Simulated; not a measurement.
Geometry (Å), basis def2-TZVPD:
```xyz
2

Si     0.00000     0.00000    -1.08889
S      0.00000     0.00000     0.95278
```

Output of a run of the program:

```
WARN dft: RAYON_NUM_THREADS=1 ignored (pool sized by the plan → 1); use --threads N
Functional definition: LC-wPBE
integrals: 0.02 GiB planned
568 factors; their error is unknown
integrals: 0.06 GiB planned
198 factors; integrals over basis functions are off by at most 2.6e-4 eV
mean field: 0.28 GiB planned
mean field evaluation 1: about -18707.5169 eV, gradient 8.3e0 eV
mean field evaluation 2: about -18707.9611 eV, gradient 5.2e0 eV
mean field evaluation 4: about -18708.0965 eV, gradient 5.0e-1 eV
mean field evaluation 8: about -18708.1057 eV, gradient 5.7e-2 eV
mean field evaluation 16: about -18708.1010 eV, gradient 1.3e-3 eV
mean field -18708.10095164 eV, -687.5100291665 hartree, gradient 8.7e-5 eV, S^2 0.762644; 0 other end points of the search recorded, 0 dependent functions left out
the calculation of the forces begins
reference -18708.10095164 eV, -687.5100291666 hartree; 16, 15 occupied and 73, 74 virtual orbitals, 568 factors
Total energy: -18708.10095164 eV, -687.5100291666 hartree
Atom 0 at    -0.000000    -0.000000    -1.088888 Å, force     0.000000    -0.000000     0.774484 eV/Å
Atom 1 at     0.000000     0.000000     0.952777 Å, force    -0.000000     0.000000    -0.774484 eV/Å
Dipole moment:     0.000000    -0.000000     0.041478 e Å
```

Question: Write an input that produces this run.

Answer: One answer among several that fit: 
Input:
```yaml
crystal:
  periodic: [false, false, false]
  atoms:
    - {symbol: Si, position_ang: [-0.00000000, -0.00000000, -1.08888770]}
    - {symbol: S, position_ang: [0.00000000, 0.00000000, 0.95277674]}
basis:
  gaussian:
    orbitals: def2-TZVPD
hamiltonian:
  xc: {name: LC-wPBE}
total_charge: -1
magnetization: {spin_polarized: true, initial_magnetization: 1}
output: {forces: true}
```
